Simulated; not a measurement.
Two members of one family (Oligo(pyridine), CF3 ends), computed with an electronic-structure code in the gas phase. The two geometries come from different levels. Binding counts from free atoms in the multiplicity of their measured ground term, without zero-point energy. The structures are stationary points that may keep the symmetry of their start.

First: FC(F)(F)c1ccc(-c2ccc(-c3ccc(-c4ccc(C(F)(F)F)nc4)nc3)nc2)nc1 (singlet, charge 0, PBE-D4/def2-SVP geometry).

```tsv
atom	x (Å)	y (Å)	z (Å)
F1	2.746	9.395	-1.120
C2	3.586	8.334	-1.053
F3	4.465	8.585	-0.052
F4	4.293	8.291	-2.206
C5	2.834	7.050	-0.812
C6	1.653	7.035	-0.055
C7	1.019	5.813	0.184
C8	1.583	4.625	-0.340
C9	0.971	3.293	-0.123
C10	-0.181	3.080	0.661
C11	-0.691	1.789	0.807
C12	-0.042	0.709	0.166
C13	-0.525	-0.687	0.271
C14	-1.651	-1.073	1.026
C15	-2.037	-2.414	1.065
C16	-1.289	-3.370	0.341
C17	-1.635	-4.813	0.326
C18	-0.809	-5.725	-0.363
C19	-1.137	-7.084	-0.372
C20	-2.294	-7.488	0.313
C21	-2.723	-8.946	0.355
F22	-1.851	-9.735	-0.320
F23	-2.789	-9.400	1.624
F24	-3.942	-9.113	-0.204
N25	-3.098	-6.641	0.971
C26	-2.774	-5.346	0.975
N27	-0.204	-3.007	-0.381
C28	0.158	-1.725	-0.412
N29	1.065	0.910	-0.586
C30	1.546	2.144	-0.720
N31	2.717	4.654	-1.076
C32	3.317	5.822	-1.304
H33	1.230	7.973	0.334
H34	0.090	5.790	0.768
H35	-0.689	3.915	1.165
H36	-1.589	1.629	1.419
H37	-2.235	-0.334	1.593
H38	-2.912	-2.710	1.660
H39	0.080	-5.333	-0.879
H40	-0.513	-7.820	-0.899
H41	-3.471	-4.687	1.521
H42	1.046	-1.459	-1.008
H43	2.449	2.274	-1.339
H44	4.235	5.799	-1.919
```

| level | HOMO (eV) | LUMO (eV) | gap (eV) | binding per atom (eV) |
| --- | --- | --- | --- | --- |
| PBE-D4/def2-SVP | -5.87 | -3.40 | 2.47 | 5.60 |
| PBE0-D4/def2-SVP | -6.85 | -2.77 | 4.09 | 5.42 |

Second: FC(F)(F)c1ccc(-c2ccc(-c3ccc(-c4ccc(-c5ccc(-c6ccc(C(F)(F)F)nc6)nc5)nc4)nc3)nc2)nc1 (singlet, charge 0, r2SCAN-D4/def2-SVP geometry).

```xyz
62

F     0.895   -0.495  -13.796
C     0.893    0.757  -13.310
F    -0.070    1.444  -13.949
F     2.070    1.314  -13.653
C     0.689    0.771  -11.823
C    -0.018    1.800  -11.195
C    -0.137    1.782   -9.810
C     0.454    0.731   -9.080
C     0.368    0.641   -7.607
C     1.091   -0.344   -6.911
C     1.003   -0.416   -5.528
C     0.183    0.499   -4.838
C     0.032    0.492   -3.369
C    -0.777    1.450   -2.732
C    -0.914    1.429   -1.351
C    -0.244    0.439   -0.604
C    -0.351    0.345    0.866
C    -1.225    1.134    1.634
C    -1.264    0.980    3.014
C    -0.419    0.034    3.627
C    -0.404   -0.184    5.088
C    -1.055    0.655    6.006
C    -0.995    0.372    7.366
C    -0.283   -0.761    7.802
C    -0.180   -1.134    9.231
C    -0.902   -0.493   10.250
C    -0.744   -0.905   11.572
C     0.138   -1.957   11.828
C     0.374   -2.468   13.232
F     1.654   -2.315   13.596
F    -0.385   -1.805   14.128
F     0.076   -3.769   13.334
N     0.836   -2.586   10.880
C     0.679   -2.187    9.621
N     0.352   -1.562    6.926
C     0.296   -1.284    5.632
N     0.414   -0.730    2.895
C     0.443   -0.581    1.578
N     0.538   -0.474   -1.209
C     0.668   -0.445   -2.529
N    -0.518    1.438   -5.504
C    -0.427    1.502   -6.825
N     1.133   -0.254   -9.698
C     1.246   -0.233  -11.020
H    -0.470    2.600  -11.787
H    -0.678    2.584   -9.306
H     1.714   -1.037   -7.481
H     1.571   -1.179   -4.991
H    -1.282    2.197   -3.348
H    -1.535    2.181   -0.860
H    -1.892    1.859    1.161
H    -1.960    1.580    3.604
H    -1.596    1.544    5.671
H    -1.488    1.037    8.076
H    -1.596    0.320   10.024
H    -1.294   -0.429   12.386
H     1.252   -2.709    8.850
H     0.826   -1.956    4.948
H     1.131   -1.221    1.014
H     1.318   -1.222   -2.950
H    -1.035    2.283   -7.298
H     1.800   -1.060  -11.481
```

Task: What does the change do? Estimate second minus first.

Result: 
| level | Δ HOMO (eV) | Δ LUMO (eV) | Δ gap (eV) | Δ binding per atom (eV) |
| --- | --- | --- | --- | --- |
| PBE-D4/def2-SVP | 0.25 | 0.01 | -0.24 | 0.06 |
| PBE0-D4/def2-SVP | 0.31 | 0.01 | -0.30 | 0.07 |

Timing: 13 timed runs behind this (inputs of 44 to 62 atoms) needed 4.1 s to 3.2 min of wall time each (median 14 s), on one NVIDIA H100 GPU, with 2 threads of AMD EPYC 7R13. Among them: PBE-D4/def2-SVP single point (5 runs, 44 to 62 atoms), 4.4 to 20 s each; PBE0-D4/def2-SVP single point (5 runs, 44 to 62 atoms), 4.1 to 26 s each; PBE-D4/def2-SVP relaxation (44 atoms), 58 s; r2SCAN-D4/def2-SVP relaxation (62 atoms), 3.2 min. Launch command: `dft run in.yaml --threads 2 --pin off --events-out ev --progress --plain --max-ram 32768MiB --backend cuda --devices 0, --max-vram 18GiB`. Each time covers all that its run computed. The hosts and some GPUs were shared with other jobs. The program was a development build.
